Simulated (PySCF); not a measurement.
## Hf(C5H4Me)I3: computed shieldings and shifts

Hf(C5H4Me)I3, C6H7HfI3, point group C1.

Geometry (Å), atoms numbered from 1 in this order:
```xyz
17

Hf   -0.293   -0.461   -1.492
C     0.354    0.515    0.719
C     1.232    1.721    0.797
C    -1.067    0.507    0.666
C    -1.511   -0.837    0.631
C    -0.368   -1.675    0.668
C     0.777   -0.844    0.721
H     2.213    1.532    0.339
H     1.398    1.999    1.851
H     0.775    2.582    0.290
H    -1.704    1.390    0.654
H    -2.547   -1.170    0.566
H    -0.373   -2.764    0.642
H     1.811   -1.182    0.753
I     2.246   -0.497   -2.493
I    -1.416    1.762   -2.603
I    -1.554   -2.581   -2.648
```

GIAO calculations in PySCF 2.14 on the PBE0-D3(BJ)/def2-SVP structure: isolated species, scalar relativity only through the core potential, equivalent atoms averaged; basis pcSseg-1 (def2-TZVP on Hf, def2-TZVP on I).

Question: Give the isotropic shieldings (ppm) with KT2, PBE0.

Answer: 
```
             atoms                             environment    KT2   PBE0
                C2                carbon bonded to 3 C, Hf   58.4   50.4
             C4/C7             carbon bonded to 2 C, Hf, H   71.6   63.2
             C5/C6             carbon bonded to 2 C, Hf, H   73.2   65.1
                C3                 carbon bonded to C, 3 H  163.2  165.5
           H11/H14  hydrogen on a carbon bonded to 2 C, Hf  24.52  24.38
           H12/H13  hydrogen on a carbon bonded to 2 C, Hf  24.68  24.58
         H8/H9/H10        hydrogen on a carbon bonded to C  28.76  28.86
HOMO–LUMO gap (eV)                                       –   3.21   4.99
```

Question: And the chemical shifts, against references computed in the same way?

Answer: 
```csv
atoms,"nucleus, reference",KT2,PBE0
C2,"¹³C, TMS",124.8,134.0
C4/C7,"¹³C, TMS",111.6,121.2
C5/C6,"¹³C, TMS",110.0,119.3
C3,"¹³C, TMS",20.1,18.9
H11/H14,"¹H, TMS",6.66,6.89
H12/H13,"¹H, TMS",6.50,6.68
H8/H9/H10,"¹H, TMS",2.42,2.41
```

Question: Which part of the shielding of C2 depends on the functional?

Answer: Diamagnetic: KT2 257, PBE0 256 ppm; paramagnetic: KT2 -198, PBE0 -206 ppm. The diamagnetic part, set mainly by inner electrons, hardly moves; the paramagnetic part goes with low-lying magnetically allowed excitations and carries the spread.

Hf, I is described by an effective core potential, so it has no shielding of its own here; spin–orbit effects on the atoms bonded to it, which can be large, are absent, and the values of these neighbours are rough.

Timing: of two timed runs behind this (inputs of 17 atoms), the shorter needed 3.4 min of wall time and the longer 3.7 min, on one thread of Arm Neoverse V1. The hosts were shared with other jobs.
